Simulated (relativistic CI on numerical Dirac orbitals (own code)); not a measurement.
**Level scheme of Md91+**

Calculated at this level of theory: Dirac-Coulomb-Breit CI, orbitals from a KLI potential per configuration, QED by a radiative potential, unscaled Slater integrals (own radial code, finite nucleus).

CI space (outside the closed core 1s2): 2s2 2p6, 2s2 2p5 3s, 2s2 2p5 3p, 2s2 2p5 3d, 2s 2p6 3s, 2s 2p6 3p, 2s2 2p5 4s, 2s 2p6 3d, 2s2 2p5 4p, 2s2 2p5 4d, 2s2 2p5 4f, 2s2 2p4 3s2, 2s2 2p4 3s 3p, 2s2 2p4 3s 3d, 2s2 2p4 3p2, 2s2 2p4 3p 3d. Levels of other configurations are missing.

| No. | Configuration | Term | J | E (eV) | % | Lifetime (s) | jj configuration (%) |
| --- | --- | --- | --- | --- | --- | --- | --- |
| 1 | 2s2 2p6 | 1S | 0 | 0.0 | 100 |  | closed (100) |
| 2 | 2s2 2p5 3s | 3P° | 2 | 15300.2 | 100 | 1.25e-11 | 2p3/2^3 3s (100) |
| 3 | 2s2 2p5 3s | 1P° | 1 | 15314.1 | 67 | 1.26e-15 | 2p3/2^3 3s (100) |
| 4 | 2s2 2p5 3p | 3D | 2 | 15551.9 | 50 | 1.66e-13 | 2p3/2^3 3p1/2 (100) |
| 5 | 2s2 2p5 3p | 3P | 1 | 15552.7 | 50 | 9.68e-13 | 2p3/2^3 3p1/2 (100) |
| 6 | 2s2 2p5 3p | 3D | 3 | 17317.6 | 100 | 2.40e-14 | 2p3/2^3 3p3/2 (100) |
| 7 | 2s2 2p5 3p | 1P | 1 | 17319.4 | 56 | 2.42e-14 | 2p3/2^3 3p3/2 (100) |
| 8 | 2s2 2p5 3p | 3P | 2 | 17339.3 | 67 | 2.03e-14 | 2p3/2^3 3p3/2 (100) |
| 9 | 2s2 2p5 3p | 1S | 0 | 17430.6 | 65 | 2.03e-14 | 2p3/2^3 3p3/2 (100) |
| 10 | 2s2 2p5 3d | 3P° | 0 | 17555.9 | 100 | 3.39e-14 | 2p3/2^3 3d3/2 (100) |
| 11 | 2s2 2p5 3d | 3F° | 3 | 17563.8 | 53 | 3.35e-14 | 2p3/2^3 3d3/2 (100) |
| 12 | 2s2 2p5 3d | 3P° | 1 | 17568.9 | 59 | 1.33e-15 | 2p3/2^3 3d3/2 (100) |
| 13 | 2s2 2p5 3d | 3D° | 2 | 17580.2 | 54 | 3.26e-14 | 2p3/2^3 3d3/2 (100) |
| 14 | 2s2 2p5 3d | 3F° | 4 | 17920.1 | 100 | 9.45e-13 | 2p3/2^3 3d5/2 (100) |
| 15 | 2s2 2p5 3d | 1D° | 2 | 17933.0 | 47 | 3.55e-13 | 2p3/2^3 3d5/2 (100) |
| 16 | 2s2 2p5 3d | 3D° | 3 | 17947.1 | 71 | 8.96e-13 | 2p3/2^3 3d5/2 (100) |
| 17 | 2s2 2p5 3d | 1P° | 1 | 17986.1 | 62 | 9.68e-17 | 2p3/2^3 3d5/2 (100) |
| 18 | 2s2 2p5 3s | 3P° | 0 | 21575.5 | 100 | 4.10e-13 | 2p1/2 2p3/2^4 3s (100) |
| 19 | 2s2 2p5 3s | 3P° | 1 | 21578.0 | 67 | 5.15e-15 | 2p1/2 2p3/2^4 3s (100) |
| 20 | 2s2 2p5 3p | 3D | 1 | 21811.8 | 74 | 4.27e-13 | 2p1/2 2p3/2^4 3p1/2 (100) |
| 21 | 2s2 2p5 3p | 3P | 0 | 21902.7 | 65 | 1.56e-13 | 2p1/2 2p3/2^4 3p1/2 (100) |
| 22 | 2s 2p6 3s | 3S | 1 | 22385.8 | 100 | 1.72e-15 | 2s 3s (100) |
| 23 | 2s 2p6 3s | 1S | 0 | 22451.5 | 100 | 1.87e-15 | 2s 3s (100) |
| 24 | 2s2 2p5 4s | 3P° | 2 | 22560.0 | 100 | 2.72e-15 | 2p3/2^3 4s (100) |
| 25 | 2s2 2p5 4s | 1P° | 1 | 22563.1 | 65 | 1.03e-15 | 2p3/2^3 4s (98) |
| 26 | 2s 2p6 3p | 3P° | 1 | 22640.4 | 65 | 4.37e-16 | 2s 3p1/2 (98) |
| 27 | 2s 2p6 3p | 3P° | 0 | 22642.6 | 100 | 1.78e-15 | 2s 3p1/2 (100) |
| 28 | 2s2 2p5 4p | 3D | 2 | 22661.6 | 50 | 2.28e-15 | 2p3/2^3 4p1/2 (100) |
| 29 | 2s2 2p5 4p | 3P | 1 | 22662.5 | 50 | 2.41e-15 | 2p3/2^3 4p1/2 (100) |
| 30 | 2s2 2p5 4p | 3D | 3 | 23385.1 | 100 | 6.66e-15 | 2p3/2^3 4p3/2 (100) |

Energies count from the lowest computed level; ° marks odd parity; lifetimes are radiative, by E1, M1, E2, M2 decay to levels of this space only. Filled j subshells are mostly left out of the jj labels.

The mean weight of the leading LS term, summed over parents, in these 30 levels is 74 %, and that of the leading jj configuration (from the same eigenvectors) 100 %, so jj coupling describes them better and the LS labels are nominal.

At this charge energies of transitions that change n are usually good to better than 1 %, and those within a shell (Δn = 0) to a few per cent.

LS names give the leading component of a level, which can be under half, so a name can repeat, a term be missing and a line seem to break the LS rules.

Cost: the run behind this needed 1.4 s of wall time on one thread (processor not recorded).
